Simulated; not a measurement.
Reactions of BFH₄Si (`B[SiH2]F`).

Gas-phase electronic energies from the program, PBE0-D4/def2-TZVP geometries. CBS: MP2 limit from def2 TZ/QZ plus the TZ coupled-cluster correction, frozen cores. This one scheme is used for every species. DFT in def2-TZVPP. B3LYP here is the variant with VWN-RPA as its local correlation; programs differ in this. def2 core potentials past Kr. For I outer-core shells are correlated without core-valence functions, which leaves a few kJ/mol of doubt a bond. Each species was taken in one conformer, which may not be the lowest.

| reaction | B3LYP-D4 (kJ/mol) | PBE0-D4 (kJ/mol) | MP2/CBS(def2) (kJ/mol) | HF/CBS(def2) (kJ/mol) | CCSD(T)/CBS(def2) (kJ/mol) |
| --- | --- | --- | --- | --- | --- |
| `B[SiH2]F` + `O[SiH2]F` → `F[SiH2]O[SiH2]F` + BH₃ | -148 | -132 | -158 | -175 | -149 |
| `B[SiH2]F` + CH₃SH → `BSC` + `F[SiH3]` | -133 | -132 | -143 | -120 | -133 |
| `B[SiH2]F` + `O[SiH](S)Cl` → `BO[SiH](S)Cl` + `F[SiH3]` | -160 | -148 | -163 | -169 | -156 |
| `B[SiH2]F` + HI → `F[SiH2]I` + BH₃ | -102 | -101 | -124 | -113 | -108 |
| `B[SiH2]F` + `CS[SiH3]` → `B[SiH2]CS[SiH3]` + H–F | 139 | 127 | 130 | 172 | 132 |
| `B[SiH2]F` + `N[SiH](F)F` → `F[SiH2]N[SiH](F)F` + BH₃ | -94 | -85 | -106 | -106 | -98 |
| `B[SiH2]F` + `O[SiH](O)F` → `BO[SiH](O)F` + `F[SiH3]` | -158 | -147 | -162 | -169 | -155 |
| `B[SiH2]F` + H₂O → `B[SiH2]O` + H–F | 47 | 43 | 45 | 55 | 46 |
| `B[SiH2]F` + `O[SiH]([SiH3])Cl` → `BO[SiH]([SiH3])Cl` + `F[SiH3]` | -161 | -150 | -165 | -170 | -158 |
| `B[SiH2]F` + NH₃ → `N[SiH2]F` + BH₃ | -91 | -82 | -101 | -106 | -92 |

Largest T1 diagnostic: 0.014, for `BSC`.

Wall-clock times of runs on species here (2 to 14 atoms): PBE0-D4/def2-TZVPP single point (24 runs), 0.15 to 6 s each; PBE0-D4/def2-TZVP vibrational analysis (22 runs), 0.8 s to 3.7 min each. They ran on 2 to 4 threads of various AMD EPYC, Arm Neoverse and Intel Xeon processors (where recorded). Some hosts were shared, and the program was a development build.
